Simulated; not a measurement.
```yaml
crystal:
  periodic: [false, false, false]
  atoms:
    - {symbol: Zn, position_ang: [-0.309058, 1.874820, -2.216781]}
    - {symbol: Zn, position_ang: [0.064921, 0.012925, 0.000586]}
    - {symbol: Zn, position_ang: [0.386039, -1.809456, 2.256699]}
    - {symbol: O, position_ang: [1.123345, 0.976865, -1.311056]}
    - {symbol: O, position_ang: [0.130932, -1.903648, 0.351120]}
    - {symbol: O, position_ang: [-0.402511, 3.045280, -3.572468]}
    - {symbol: O, position_ang: [-1.388177, 0.882327, -0.968441]}
    - {symbol: O, position_ang: [0.587078, -2.820438, 3.724357]}
    - {symbol: O, position_ang: [0.340442, 0.080798, 1.924408]}
    - {symbol: H, position_ang: [2.054734, 0.936116, -1.543302]}
    - {symbol: H, position_ang: [-0.211761, -2.631054, -0.175830]}
    - {symbol: H, position_ang: [-1.314238, 3.274587, -3.790745]}
    - {symbol: H, position_ang: [-2.292538, 1.052981, -0.690547]}
    - {symbol: H, position_ang: [0.582631, -3.763205, 3.517836]}
    - {symbol: H, position_ang: [0.648161, 0.791102, 2.494174]}
basis:
  gaussian: {orbitals: def2-SVPD, final_grid: {core_spheres: 8, valence_spheres: 7, degree: 23}}
total_charge: -1
magnetization: {spin_polarized: true, initial_magnetization: 1}
hamiltonian: {xc: {name: HF}}
correlation: {active_space: {window: {electrons: 3, orbitals: 2}}}
scf: {omitted_lower_state_checks: [starts]}
output: {forces: true}
```

```sh
$ dft run in.yaml --threads 2 --pin off --events-out ev --progress --plain --max-ram 32768MiB --backend cuda --devices 0, --max-vram 18GiB
```

Q: Predict how the program answers.

A: The program refused the input.
```
Error: invalid value for `correlation.active_space`: it starts from restricted Hartree–Fock orbitals; set hamiltonian.xc: hf without magnetization.spin_polarized
```

Cost: the run behind this (15 atoms in its input) lasted 0.05 s of wall time on one NVIDIA H100 GPU, with 2 threads of AMD EPYC 7R13. The host and GPU were shared, and the program was a development build.
